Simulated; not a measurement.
The same redistribution along the group B, Al, Ga, In.

Computed with an electronic-structure code on PBE0-D4/def2-TZVP structures; ΔE is electronic, products minus reactants. CCSD(T)/CBS adds triple-zeta CCSD(T) − MP2 to the extrapolated MP2 energy (def2 sets, frozen cores). Functionals use def2-TZVPP. Elements past krypton have def2 core potentials. For Br, Ga, In outer-core shells are correlated without core-valence functions, which leaves a few kJ/mol of doubt a bond. Scalar relativity is left out up to krypton. Each species was taken in one conformer, which may not be the lowest.

| reaction | CCSD(T)/CBS(def2) (kJ/mol) |
| --- | --- |
| `NB(N)Cl` + `CO[Si]Br` → `COB(N)N` + `Cl[Si]Br` | 9 |
| `[NH2][Al]([NH2])[Cl]` + `CO[Si]Br` → `C[O][Al]([NH2])[NH2]` + `Cl[Si]Br` | ? |
| `[NH2][Ga]([NH2])[Cl]` + `CO[Si]Br` → `C[O][Ga]([NH2])[NH2]` + `Cl[Si]Br` | 98 |
| `[NH2][In]([NH2])[Cl]` + `CO[Si]Br` → `C[O][In]([NH2])[NH2]` + `Cl[Si]Br` | 125 |

Problem. Fill in the missing values. (Estimate.)

Solution. The calculation gave: `[NH2][Al]([NH2])[Cl]` + `CO[Si]Br` → `C[O][Al]([NH2])[NH2]` + `Cl[Si]Br`: +67.1 kJ/mol.

Largest T1 diagnostic: 0.015, for `C[O][In]([NH2])[NH2]`.

Wall-clock times of runs on species here (3 to 12 atoms): PBE0-D4/def2-TZVPP single point (10 runs), 1.1 to 12 s each; CCSD(T)/def2-TZVPP single point (10 runs), 3.4 s to 7.4 min each. They ran on 2 to 4 threads of various Arm Neoverse and Intel Xeon processors (where recorded). Some hosts were shared with other jobs. The program was a development build.
